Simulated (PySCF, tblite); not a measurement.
Isomers of C6H7F2 (doublet state). Level: GFN2-xTB in tblite, geometry and Hessian alike; calculated harmonic values, unscaled, isolated species. Against measured fundamentals such values can be off by several per cent, at times by over 20. One conformer each. Open shells enter through the occupations alone, without spin polarisation, and single modes of such species can be off by tens of per cent.

Electronic energies: B3LYP/pcH-1 single points on the GFN2-xTB geometries (PySCF, gas phase).

```json
{"SMILES": "C=C=C[C](C)C(F)F", "electronic energy, lowest = 0 (kJ/mol)": "56.5"}
{"SMILES": "FC(F)C12C[C](C1)C2", "electronic energy, lowest = 0 (kJ/mol)": "230.9"}
{"SMILES": "[H]/[C]=C1/CC[C@@]1(F)CF", "electronic energy, lowest = 0 (kJ/mol)": "181.5"}
{"SMILES": "C=C(F)/C=C(\\C)[CH]F", "electronic energy, lowest = 0 (kJ/mol)": "0.0"}
{"SMILES": "C=C=C[C@H](C)[C](F)F", "electronic energy, lowest = 0 (kJ/mol)": "124.3"}
{"SMILES": "C=C=[C][C@@H](C)C(F)F", "electronic energy, lowest = 0 (kJ/mol)": "74.6"}
{"SMILES": "[CH2]C/C=C\\C=C(F)F", "electronic energy, lowest = 0 (kJ/mol)": "105.1"}
{"SMILES": "[CH2][C@@H](C=C=C)C(F)F", "electronic energy, lowest = 0 (kJ/mol)": "137.0"}
{"SMILES": "C=C[C@@H]1[CH][C@@H]1C(F)F", "electronic energy, lowest = 0 (kJ/mol)": "160.7"}
```

Question: How do GFN2-xTB zero-point energies change the relative energies?

Answer: 
```
                    SMILES  ZPE (kJ/mol)  of it from modes above 1550 cm⁻¹  electronic (kJ/mol)  with ZPE, lowest = 0 (kJ/mol)  lowest mode (cm⁻¹)  rings
       C=C(F)/C=C(\C)[CH]F         289.4                             138.9                  0.0                            0.0                  67      0
          C=C=C[C](C)C(F)F         284.6                             137.2                 56.5                           51.6                  34      0
     C=C=[C][C@@H](C)C(F)F         285.1                             139.9                 74.6                           70.2                  22      0
        [CH2]C/C=C\C=C(F)F         284.6                             147.0                105.1                          100.3                  55      0
      C=C=C[C@H](C)[C](F)F         287.4                             139.9                124.3                          122.3                  42      0
   [CH2][C@@H](C=C=C)C(F)F         281.4                             140.4                137.0                          128.9                  45      0
C=C[C@@H]1[CH][C@@H]1C(F)F         288.6                             137.7                160.7                          159.9                  37      1
  [H]/[C]=C1/CC[C@@]1(F)CF         291.6                             137.6                181.5                          183.7                  62      1
        FC(F)C12C[C](C1)C2         300.6                             126.4                230.9                          242.0                  46      3
```

The zero-point energies span 19.2 kJ/mol, from `[CH2][C@@H](C=C=C)C(F)F` to `FC(F)C12C[C](C1)C2`. The order is unchanged.

Question: And how do the electronic energies of GFN2-xTB itself compare?

Answer: `C=C(F)/C=C(\C)[CH]F` 0.0; `C=C=C[C](C)C(F)F` 61.3; `C=C=[C][C@@H](C)C(F)F` 77.8; `[CH2]C/C=C\C=C(F)F` 119.6; `C=C=C[C@H](C)[C](F)F` 132.5; `[CH2][C@@H](C=C=C)C(F)F` 169.2; `C=C[C@@H]1[CH][C@@H]1C(F)F` 153.3; `[H]/[C]=C1/CC[C@@]1(F)CF` 116.5; `FC(F)C12C[C](C1)C2` 151.6 kJ/mol, lowest = 0. Against the energies above, taken from the same isomer `C=C(F)/C=C(\C)[CH]F`, the largest difference is 79.3 kJ/mol.

Question: What do entropy and thermal enthalpy add at 298.15 K and 1 bar (rigid rotor, harmonic oscillator, one conformer each)?

Answer: 
```
                    SMILES  point group  symmetry number  S (J/(mol K))  H − H(0) (kJ/mol)  ZPE + H − H(0) − TS (kJ/mol)
       C=C(F)/C=C(\C)[CH]F           Cs                1          387.2              25.53                         199.5
          C=C=C[C](C)C(F)F           Cs                1          407.1              27.24                         190.4
        [CH2]C/C=C\C=C(F)F           C1                1          399.3              26.33                         191.9
      C=C=C[C@H](C)[C](F)F           C1                1          404.5              26.99                         193.8
   [CH2][C@@H](C=C=C)C(F)F           C1                1          406.1              27.43                         187.8
C=C[C@@H]1[CH][C@@H]1C(F)F           C1                1          389.0              24.59                         197.3
  [H]/[C]=C1/CC[C@@]1(F)CF           C1                1          378.4              24.04                         202.8
        FC(F)C12C[C](C1)C2           Cs                1          357.0              20.78                         214.9
```

S holds R ln(2S + 1) for the spin.

Not tabulated: `C=C=[C][C@@H](C)C(F)F` (lowest mode only 22 cm⁻¹).

Wall time of the runs with 15 atoms in the input: PySCF (9 runs), 56 s to 2.3 min each. They ran on one thread of various Arm Neoverse and Intel Xeon processors. The times give a sense of scale. The hosts were shared with other jobs, which can slow a run.
